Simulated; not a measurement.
Reactions of `CBNCF`.

Program: an electronic-structure code. Geometries: PBE0-D4/def2-TZVP. ΔE: electronic, gas phase. CBS: MP2 limit from def2 TZ/QZ plus the TZ coupled-cluster correction, frozen cores. This one scheme is used for every species. Functionals use def2-TZVPP. B3LYP here is the variant with VWN-RPA as its local correlation; programs differ in this. For Se outer-core shells are correlated without core-valence functions, which leaves a few kJ/mol of doubt a bond. Scalar relativity is left out up to krypton. One conformer a species, not always the lowest. Close contacts that the SMILES don't draw, and that count in the energies: S···B 2.15 Å in `CBCS`.

| reaction | B3LYP-D4 (kcal/mol) | ωB97M-V (kcal/mol) | CCSD(T)/CBS(def2) (kcal/mol) |
| --- | --- | --- | --- |
| `CBNCF` + `O=CCS` → `CBCS` + `O=CNCF` | 15.3 | 14.9 | 15.8 |
| `CBNCF` + `O[SiH2][SiH3]` → `CBO[SiH2][SiH3]` + `NCF` | -2.5 | -1.7 | -1.5 |
| `CBNCF` + H₂ → `BC` + `NCF` | 28.4 | 28.3 | 28.5 |
| `CBNCF` + `NC=[Se]` → `CBNC=[Se]` + `NCF` | 4.1 | 4.7 | 3.2 |
| `CBNCF` + `CC(O)=S` → `CBCC(O)=S` + `NCF` | 36.0 | 35.6 | 35.5 |
| `CBNCF` + `O=CCO` → `O=CCOCF` + `CBN` | 2.7 | 2.8 | 3.2 |
| `CBNCF` + `O[SiH2]F` → `CBO[SiH2]F` + `NCF` | -1.5 | -1.0 | -0.8 |
| `CBNCF` + `B[SeH]` → `B[Se]CF` + `CBN` | 1.5 | 1.9 | 1.5 |
| `CBNCF` + `O[SiH2]F` → `CBO` + `FCN[SiH2]F` | 8.4 | 8.4 | 9.1 |
| `CBNCF` + NH₃ → `CBN` + `NCF` | -1.8 | -1.7 | -0.9 |

Largest T1 diagnostic: 0.017, for `CBNC=[Se]`.

Wall-clock times of runs on species here (2 to 14 atoms): PBE0-D4/def2-TZVPP single point (23 runs), 0.05 to 6.5 s each; PBE0-D4/def2-TZVP vibrational analysis (18 runs), 0.15 s to 7.5 min each. They ran on 2 to 4 threads of various AMD EPYC, Arm Neoverse and Intel Xeon processors (where recorded). Some hosts were shared with other jobs. The program was a development build.
